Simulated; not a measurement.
Cf V, 94 electrons, occupied as [Rn] 5f7 6d1 (not the ground configuration). Method: Dirac Kohn-Sham, PBEsol, spin-unpolarised, spherical densities, point nucleus; open shells are shared between the two j in proportion to 2j + 1; computed with a radial shooting solver on a logarithmic mesh with Libxc functionals.

Normalised radial functions P(r) = r R(r) (large component), r in bohr:

r	6d5/2
0.002296	0.0001
0.003622	0.0003
0.00567	0.0010
0.008945	0.0033
0.01411	0.0105
0.02209	0.0300
0.03485	0.0754
0.05455	0.1463
0.08607	0.1814
0.1347	0.0412
0.2125	-0.2235
0.3327	-0.1261
0.5249	0.3320
0.8215	0.1948
1.296	-0.5291
2.029	-0.7812
3.201	-0.3892
5.01	-0.0624

6d5/2: eigenvalue -35.888 eV, 3 radial nodes at r = 0.145, 0.378, 0.937 bohr, <r> = 2.12 bohr, 90 % of the charge inside 3.09 bohr.

The calculation behind this needed 0.22 s on one thread (processor not recorded).
